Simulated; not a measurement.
Results of a calculation; reference values are marked as such.
Task: All-electron atom: neutral dubnium in [Rn] 5f14 6d3 7s2 (the NIST ground configuration). Code: a radial shooting solver on a logarithmic mesh with Libxc functionals. Model: Dirac Kohn-Sham, PBE, spin-unpolarised, spherical densities, finite nucleus; open shells are shared between the two j in proportion to 2j + 1; Fermi nuclear charge, rms radius 5.96 fm. Some entries of the table are withheld. Estimate them.

| orbital | occ. | eigenvalue (hartree) | r(max) (bohr) | <r^2> (bohr^2) |
|---|---|---|---|---|
| 1s1/2 | 2 | -5919.399 | 0.006218 | 0.0001759 |
| 2s1/2 | 2 | -1166.259 | 0.03911 | 0.002528 |
| 2p1/2 | 2 | -1132.432 | 0.02654 | 0.001673 |
| 2p3/2 | 4 | -854.1856 | 0.03734 | 0.002825 |
| 3s1/2 | 2 | (1) | 0.1116 | 0.01652 |
| 3p1/2 | 2 | -290.2740 | 0.1021 | 0.01457 |
| 3p3/2 | 4 | -224.0018 | 0.1232 | 0.02056 |
| 3d3/2 | 4 | -198.7336 | 0.09369 | 0.01516 |
| 3d5/2 | 6 | -186.5360 | 0.09903 | 0.01671 |
| 4s1/2 | 2 | -83.97846 | 0.2470 | 0.07477 |
| 4p1/2 | 2 | -76.29779 | 0.2417 | 0.07317 |
| 4p3/2 | 4 | -57.91903 | 0.2809 | 0.09801 |
| 4d3/2 | 4 | -45.87880 | 0.2671 | 0.09431 |
| 4d5/2 | 6 | -42.72181 | 0.2777 | 0.1016 |
| 4f5/2 | 6 | -26.86561 | 0.2295 | 0.08959 |
| 4f7/2 | 8 | -25.96408 | 0.2340 | 0.09290 |
| 5s1/2 | 2 | -20.10334 | 0.4977 | 0.2983 |
| 5p1/2 | 2 | -16.81648 | 0.5051 | 0.3140 |
| 5p3/2 | 4 | -11.85102 | 0.5815 | 0.4205 |
| 5d3/2 | 4 | -7.05286 | (2) | 0.4943 |
| 5d5/2 | 6 | -6.32932 | (3) | 0.5360 |
| 6s1/2 | 2 | -3.05397 | 1.025 | 1.386 |
| 6p1/2 | 2 | -2.00985 | 1.096 | 1.676 |
| 6p3/2 | 4 | -1.17860 | 1.310 | 2.510 |
| 5f5/2 | 6 | -0.91569 | 0.7159 | 0.9434 |
| 5f7/2 | 8 | -0.79327 | 0.7310 | 1.005 |
| 7s1/2 | 2 | -0.23490 | 2.647 | 11.15 |
| 6d3/2 | 1.2 | -0.13467 | 1.761 | 7.047 |
| 6d5/2 | 1.8 | -0.09344 | 1.900 | 8.864 |
| 7p1/2 | 0 | (4) | 3.359 | 20.99 |
| 7p3/2 | 0 | (5) | 4.387 | 37.52 |

Result: 
(1) 3s1/2 eigenvalue (hartree): -306.3906
(2) 5d3/2 r(max) (bohr): 0.6089
(3) 5d5/2 r(max) (bohr): 0.6319
(4) 7p1/2 eigenvalue (hartree): -0.07979
(5) 7p3/2 eigenvalue (hartree): -0.03675

The calculation behind this took 0.22 s (wall time) on one thread of Arm Neoverse V2. The host was shared with other jobs, which can slow a run.
